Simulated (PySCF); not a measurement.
## Steps of a relaxation of [Ra(NCS)]+

[Ra(NCS)]+ (singlet). PySCF 2.14.0, RKS PBE0, Ra CRENBL with ECP78, N def2-SVP, C def2-SVP, S def2-SVP; non-relativistic Hamiltonian with scalar-relativistic core potentials where named; density fitting; no spin-orbit coupling. Origin of the start: template. Columns: position (Å) and force (eV/Å). Energies are counted from the last step; some of the 6 steps are shown. Forces carry noise of the integration grid, about 0.01 to 0.03 eV/Å.

Run from Python with OMP_NUM_THREADS=2. Where DIIS fails, smearing, a level shift and second-order steps follow.
It took 9.2 s on 2 threads of Arm Neoverse V1, on a shared host, from the converged density of the start.

```xyz
4
step 0  E = 0.350 eV
Ra    0.0000    0.0000   -0.9142     0.00    0.00    2.03
N     0.0000    0.0000    1.7735     0.00    0.00   -3.13
C     0.0000    0.0000    2.9635     0.00    0.00    2.19
S     0.0000    0.0000    4.5735     0.00    0.00   -1.09
```

```xyz
4
step 2  E = 0.012 eV
Ra    0.0000    0.0000   -0.6894     0.00    0.00   -0.37
N     0.0000    0.0000    1.6970     0.00    0.00    0.90
C     0.0000    0.0000    2.9142     0.00    0.00   -1.11
S     0.0000    0.0000    4.4746     0.00    0.00    0.59
```

```xyz
4
step 3  E = 0.001 eV
Ra    0.0000    0.0000   -0.7205     0.00    0.00    0.11
N     0.0000    0.0000    1.7067     0.00    0.00    0.04
C     0.0000    0.0000    2.9175     0.00    0.00   -0.10
S     0.0000    0.0000    4.4927     0.00    0.00   -0.05
```

Where does the relaxation end?

It converges at step 5 in C∞v:
```xyz
4
step 5  E = 0
Ra    0.0000    0.0000   -0.7130
N     0.0000    0.0000    1.7054
C     0.0000    0.0000    2.9150
S     0.0000    0.0000    4.4891
```

How did the contacts change?


```csv
contact,start (Å),end (Å)
Ra1–N2 (NCS),2.688,2.418
```
